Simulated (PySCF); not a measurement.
Someone meant to run HF/STO-3G run with PySCF on H₈Ge₃, charge -1, doublet, at a GFN2-xTB geometry (a state made from the parent by changing its charge; the spin is typed, not shown lowest) (in this run its highest filled SCF level lies above zero, so its values depend strongly on the basis, on diffuse functions most of all).

Input for PySCF:
```python
from pyscf import gto, scf

mol = gto.Mole()
mol.atom = '''
Ge    2.32137685    0.68821490   -0.17150127
Ge    0.12444571   -0.56525556    0.18453663
Ge   -2.43883140   -0.18974445    0.00512057
H     3.91269323    0.88255014   -0.10489752
H     2.19529399    1.20419717   -1.63786851
H     2.00076815    2.07034924    0.47139910
H     0.30638396   -1.08580251    1.70164838
H     0.43371014   -2.07106244   -0.33942239
H    -2.53135236    0.35212779   -1.45867386
H    -2.50480460    1.22742464    0.65743199
H    -2.50480460    1.22742464    0.65743199
H    -4.03640936   -0.44266099    0.12939353
'''
mol.basis = 'sto-3g'
mol.charge = -1
mol.spin = 1
mol.verbose = 4
mol.build()

mf = scf.UHF(mol)
mf.kernel()
```

The log (banner, timings and long lists left out):

```
Traceback (most recent call last):
  File "input.py", line 22, in <module>
  File "site-packages/pyscf/gto/mole.py", line 2604, in build
  File "site-packages/pyscf/gto/mole.py", line 2392, in nelec
RuntimeError: Electron number 106 and spin 1 are not consistent
Note mol.spin = 2S = Nalpha - Nbeta, not 2S+1
```

Problem. What went wrong, and how is it mended?

Solution. The line of atom 10 was pasted twice. The program stops before any SCF cycle: `RuntimeError: Electron number 106 and spin 1 are not consistent`. Mend: delete the second copy.
```diff
-H    -2.50480460    1.22742464    0.65743199
```
The mended run converges to -6159.71553 Eh.
